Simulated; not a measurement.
Born–Oppenheimer molecular dynamics of C₂H₅BOS (10 atoms, charge 0, multiplicity 1). It starts from a relaxed structure.

The calculation used an electronic-structure code, RKS PBE-D4/STO-3G.

| Property | Result |
| --- | --- |
| ensemble | NVT, Nosé–Hoover chain |
| time step | 0.25 fs |
| steps asked | 266 |
| set temperature | 200 K |
| thermostat | time constant 100 fs, chain length 3 |
| seed | 252554 |

Frames 2.5 fs apart, positions in Å, forces in eV/Å.

Velocities at 10 fs (Å/ps):

```
C -1.06 -0.96 2.71
C 0.84 3.53 -1.17
S 0.11 -0.40 0.11
B -0.50 2.09 0.22
O -1.55 -3.82 -2.32
H 19.90 11.97 8.09
H -9.75 -7.17 -6.93
H 6.55 -2.36 3.74
H 8.15 -1.69 7.26
H 4.08 19.55 0.65
```

```xyz
10
Properties=species:S:1:pos:R:3:forces:R:3 time_fs=10 energy_less_start_eV=0.099 T=105
C -0.331 -0.061 -1.384 -0.34 0.27 -0.49
C -0.600 -0.969 -0.418 -0.23 0.42 0.09
S 0.457 -1.384 0.923 0.49 -0.36 0.76
B 0.858 0.284 1.519 -0.27 0.14 -0.56
O 0.410 1.440 0.932 -0.01 -0.47 0.50
H -1.134 0.136 -2.108 0.04 0.25 -0.24
H 0.631 0.450 -1.570 0.00 -0.31 0.09
H -1.634 -1.354 -0.371 0.00 -0.37 -0.10
H 1.522 0.331 2.473 0.27 0.11 0.29
H -0.230 1.110 0.175 0.06 0.32 -0.34
10
Properties=species:S:1:pos:R:3:forces:R:3 time_fs=12.5 energy_less_start_eV=0.105 T=99
C -0.334 -0.063 -1.378 0.02 0.51 -0.56
C -0.598 -0.959 -0.420 -0.36 -0.26 0.70
S 0.457 -1.385 0.924 0.49 -0.21 0.66
B 0.856 0.289 1.519 0.17 -0.32 0.01
O 0.407 1.430 0.927 0.43 0.35 0.97
H -1.095 0.174 -2.103 -0.81 0.21 -0.73
H 0.615 0.426 -1.584 0.72 0.01 0.17
H -1.620 -1.371 -0.365 -0.12 -0.28 -0.14
H 1.545 0.331 2.492 -0.28 0.16 -0.43
H -0.224 1.162 0.161 -0.25 -0.17 -0.66
10
Properties=species:S:1:pos:R:3:forces:R:3 time_fs=15 energy_less_start_eV=0.092 T=112
C -0.337 -0.062 -1.376 -0.18 1.39 -1.75
C -0.598 -0.951 -0.419 -0.74 -0.93 0.99
S 0.459 -1.387 0.926 0.46 -0.11 0.51
B 0.855 0.293 1.518 0.18 -0.64 -0.03
O 0.405 1.421 0.926 -0.09 0.78 0.21
H -1.095 0.222 -2.133 -0.03 -0.25 0.19
H 0.636 0.401 -1.587 0.35 -0.10 0.29
H -1.611 -1.403 -0.368 0.07 -0.01 -0.15
H 1.553 0.340 2.490 -0.39 0.17 -0.48
H -0.227 1.207 0.114 0.37 -0.30 0.22
10
Properties=species:S:1:pos:R:3:forces:R:3 time_fs=17.5 energy_less_start_eV=0.093 T=111
C -0.341 -0.054 -1.382 0.18 1.34 -1.55
C -0.602 -0.948 -0.413 -0.69 -0.77 0.43
S 0.462 -1.389 0.929 0.38 -0.07 0.35
B 0.855 0.293 1.517 -0.29 -0.68 -0.71
O 0.402 1.415 0.926 -0.26 1.03 -0.20
H -1.099 0.256 -2.155 0.45 -0.48 0.63
H 0.676 0.369 -1.574 -0.43 -0.21 0.29
H -1.600 -1.437 -0.379 0.04 0.15 -0.08
H 1.541 0.360 2.462 0.05 0.14 0.21
H -0.210 1.233 0.077 0.56 -0.44 0.63
10
Properties=species:S:1:pos:R:3:forces:R:3 time_fs=20 energy_less_start_eV=0.073 T=131
C -0.344 -0.040 -1.395 0.66 -0.24 0.65
C -0.610 -0.947 -0.405 -0.21 0.09 -0.69
S 0.465 -1.391 0.933 0.25 -0.06 0.18
B 0.854 0.289 1.512 -0.41 -0.44 -0.88
O 0.399 1.413 0.925 0.29 1.09 0.40
H -1.081 0.265 -2.147 -0.18 -0.15 -0.17
H 0.694 0.327 -1.545 -0.36 0.11 0.02
H -1.587 -1.463 -0.394 -0.22 0.11 0.03
H 1.530 0.387 2.445 0.27 0.03 0.57
H -0.164 1.234 0.072 -0.10 -0.54 -0.10
10
Properties=species:S:1:pos:R:3:forces:R:3 time_fs=22.5 energy_less_start_eV=0.111 T=96
C -0.344 -0.027 -1.404 0.29 -1.54 2.22
C -0.618 -0.947 -0.401 0.05 0.55 -1.39
S 0.468 -1.393 0.937 0.04 -0.11 -0.08
B 0.850 0.283 1.503 0.21 0.04 0.07
O 0.397 1.415 0.926 0.46 0.85 0.50
H -1.074 0.264 -2.146 -0.50 0.10 -0.65
H 0.695 0.292 -1.515 0.27 0.52 -0.30
H -1.586 -1.481 -0.408 -0.22 0.16 0.10
H 1.532 0.415 2.457 -0.15 -0.20 0.00
H -0.122 1.203 0.062 -0.47 -0.37 -0.48
10
Properties=species:S:1:pos:R:3:forces:R:3 time_fs=25 energy_less_start_eV=0.127 T=81
C -0.343 -0.021 -1.404 -0.41 -1.25 1.45
C -0.626 -0.944 -0.403 0.08 0.23 -1.21
S 0.472 -1.395 0.941 -0.23 -0.14 -0.42
B 0.848 0.277 1.494 0.63 0.54 0.86
O 0.396 1.420 0.928 -0.10 0.19 -0.67
H -1.089 0.266 -2.178 0.40 -0.16 0.24
H 0.707 0.286 -1.501 0.09 0.47 -0.40
H -1.597 -1.490 -0.417 0.03 0.32 0.12
H 1.527 0.432 2.470 -0.41 -0.39 -0.41
H -0.104 1.151 0.032 -0.07 0.20 0.43
10
Properties=species:S:1:pos:R:3:forces:R:3 time_fs=27.5 energy_less_start_eV=0.132 T=76
C -0.343 -0.021 -1.397 0.07 -0.49 0.36
C -0.634 -0.940 -0.411 0.33 -0.25 -0.46
S 0.476 -1.398 0.945 -0.49 -0.05 -0.72
B 0.849 0.274 1.489 0.33 0.73 0.67
O 0.395 1.426 0.928 -0.24 -0.39 -1.08
H -1.083 0.259 -2.198 0.65 -0.24 0.64
H 0.721 0.306 -1.510 -0.62 0.12 -0.22
H -1.608 -1.480 -0.418 0.03 0.30 0.09
H 1.500 0.426 2.464 -0.08 -0.35 -0.01
H -0.091 1.111 0.023 0.03 0.62 0.74
10
Properties=species:S:1:pos:R:3:forces:R:3 time_fs=30 energy_less_start_eV=0.099 T=109
C -0.342 -0.024 -1.387 0.74 -0.24 0.14
C -0.640 -0.937 -0.421 0.76 -0.52 0.42
S 0.478 -1.401 0.947 -0.68 0.16 -0.92
B 0.851 0.275 1.488 -0.21 0.55 0.06
O 0.393 1.431 0.924 0.29 -0.39 -0.11
H -1.045 0.239 -2.186 -0.26 0.04 -0.10
H 0.703 0.335 -1.532 -0.42 -0.02 0.04
H -1.618 -1.452 -0.414 -0.19 0.11 0.04
H 1.468 0.401 2.457 0.40 -0.15 0.60
H -0.080 1.105 0.052 -0.44 0.47 -0.17
10
Properties=species:S:1:pos:R:3:forces:R:3 time_fs=32.5 energy_less_start_eV=0.112 T=97
C -0.339 -0.029 -1.376 0.32 -0.04 -0.29
C -0.643 -0.937 -0.429 0.80 -0.86 1.21
S 0.479 -1.403 0.947 -0.79 0.34 -1.00
B 0.853 0.279 1.488 -0.22 0.27 0.21
O 0.393 1.434 0.920 0.71 -0.16 0.73
H -1.020 0.222 -2.178 -0.83 0.18 -0.48
H 0.664 0.363 -1.552 0.55 0.09 0.18
H -1.638 -1.418 -0.407 -0.11 0.01 -0.01
H 1.457 0.365 2.481 0.26 0.03 0.25
H -0.095 1.126 0.072 -0.69 0.14 -0.79
10
Properties=species:S:1:pos:R:3:forces:R:3 time_fs=35 energy_less_start_eV=0.105 T=104
C -0.334 -0.033 -1.368 -0.43 0.72 -1.66
C -0.641 -0.941 -0.432 0.51 -1.08 1.62
S 0.479 -1.405 0.945 -0.81 0.43 -0.95
B 0.853 0.285 1.489 -0.02 -0.05 0.65
O 0.395 1.437 0.918 0.14 -0.21 -0.02
H -1.038 0.212 -2.191 -0.11 -0.05 0.40
H 0.653 0.396 -1.561 0.56 -0.10 0.26
H -1.663 -1.382 -0.401 0.22 -0.02 -0.03
H 1.460 0.332 2.518 -0.16 0.19 -0.54
H -0.144 1.158 0.055 0.09 0.17 0.28
10
Properties=species:S:1:pos:R:3:forces:R:3 time_fs=37.5 energy_less_start_eV=0.122 T=89
C -0.331 -0.033 -1.367 -0.18 0.86 -1.64
C -0.637 -0.950 -0.426 0.51 -0.47 1.14
S 0.477 -1.406 0.942 -0.70 0.44 -0.73
B 0.853 0.290 1.493 -0.24 -0.32 0.33
O 0.397 1.438 0.916 -0.18 -0.08 -0.27
H -1.064 0.201 -2.184 0.31 -0.06 0.66
H 0.671 0.422 -1.556 -0.27 -0.50 0.29
H -1.676 -1.348 -0.397 0.27 -0.18 0.00
H 1.456 0.309 2.527 -0.14 0.34 -0.58
H -0.191 1.199 0.050 0.62 -0.04 0.80
```

Of the whole run (66 fs, mean temperature of the second half 107 K): The conserved energy stayed within 0.032 meV per atom of its start (net change 0.017 meV per atom), so the integration is sound. The mean temperature of the second half is 46 % below the set value. A run of 0.067 ps of so small a system gives no equilibrium averages. Limits of this set-up: minimal basis.

Time of the run: 5.2 min on 1 thread of Arm Neoverse V2, on a shared host, peak memory 0.081 GiB.
